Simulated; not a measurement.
Isolated molecules relaxed with PBE0-D4/def2-TZVP; ΔE leaves out vibrations. CBS: MP2 limit from def2 TZ/QZ plus the TZ coupled-cluster correction, frozen cores. This one scheme is used for every species. Functionals use def2-TZVPP. HSE06 is defined as in plane-wave codes. Scalar relativity is left out up to krypton.

Consider the silylene formation by 1,1-elimination: `[SiH3][CH2][ZnH]` → `[SiH2]` + `[CH3][ZnH]`.

`[SiH3][CH2][ZnH]`:

```xyz
9

Si    1.116   -0.496   -0.282
C    -0.729   -0.280   -0.229
Zn   -1.302    1.268    0.801
H     1.767    0.700   -0.889
H     1.551   -1.686   -1.068
H     1.667   -0.648    1.095
H    -1.191   -1.173    0.206
H    -1.116   -0.178   -1.249
H    -1.764    2.492    1.615
```

`[SiH2]`:

Cartesian coordinates in Å:
```
Si 0.248 0.665 0.051
H 0.488 -0.493 -0.913
H -0.736 -0.172 0.862
```

`[CH3][ZnH]`:

Cartesian coordinates in Å:
```
C 0.233 0.192 0.641
Zn -0.406 -0.334 -1.116
H -0.298 1.076 1.003
H 0.084 -0.610 1.369
H 1.300 0.428 0.617
H -0.913 -0.752 -2.513
```

| level | ΔE (eV) | difference from CCSD(T)/CBS |
| --- | --- | --- |
| PBE-D4 | 2.56 | 0.01 |
| revPBE-D4 | 2.52 | -0.03 |
| B97M-V | 2.49 | -0.06 |
| PBE0-D4 | 2.66 | 0.11 |
| BHLYP-D4 | 2.59 | 0.04 |
| PBE-QIDH | 2.73 | 0.18 |
| PBE | 2.48 | -0.07 |
| HSE06 | 2.59 | 0.04 |
| BHLYP | 2.47 | -0.08 |
| CAM-B3LYP | 2.48 | -0.07 |
| CCSD/def2-SVP | 2.38 | -0.17 |
| CCSD/def2-TZVPP | 2.44 | -0.11 |
| HF/def2-QZVPP | 2.36 | -0.19 |
| HF/CBS(def2) | 2.36 | -0.19 |
| MP2/CBS(def2) | 2.76 | 0.21 |
| CCSD/CBS(def2) | 2.50 | -0.05 |
| CCSD(T)/CBS | 2.55 | 0 |

Largest T1 diagnostic among the species: 0.014.

Leaving LDA and LC-ωPBE aside and taking each functional with its dispersion term where it has one, the values, not all of them listed here, spread over 0.42 eV, from BLYP-D4 to r2SCAN0-D4. LDA lies +0.35 eV from PBE without D4. At CCSD(T), def2-SVP lies −0.14 eV from the extrapolated value and def2-TZVPP −0.07 eV. The D4 term adds +0.13 eV with B3LYP and +0.07 eV with PBE0; it sums over pairs of atoms, weighted by their polarisabilities, and B3LYP, whose exchange is more repulsive, gets the larger term.

CCSD(T)/CBS has its own doubt, a few kJ/mol, so smaller differences from it don't rank the levels.

B3LYP here is the variant with VWN-RPA as its local correlation; programs differ in this.

Wall times of runs on species here (3 to 9 atoms): CCSD(T)/def2-SVP single point, 0.15 s on 2 threads; revPBE-D4/def2-TZVPP single point (3 runs), 0.2 to 1.1 s each on 2 to 4 threads; BHLYP-D4/def2-TZVPP single point (3 runs), 0.3 to 1.8 s each on 2 to 4 threads; LC-wPBE/def2-TZVPP single point (2 runs), 0.9 to 1.6 s each on 4 threads; B97M-V/def2-TZVPP single point (3 runs), 0.65 to 4 s each on 2 to 4 threads; PBE0-D4/def2-TZVP vibrational analysis (3 runs), 0.9 to 62 s each on 2 to 4 threads. They ran on Arm Neoverse V2 or Intel Xeon Platinum 8488C (where recorded). Some hosts were shared with other jobs. The program was a development build.
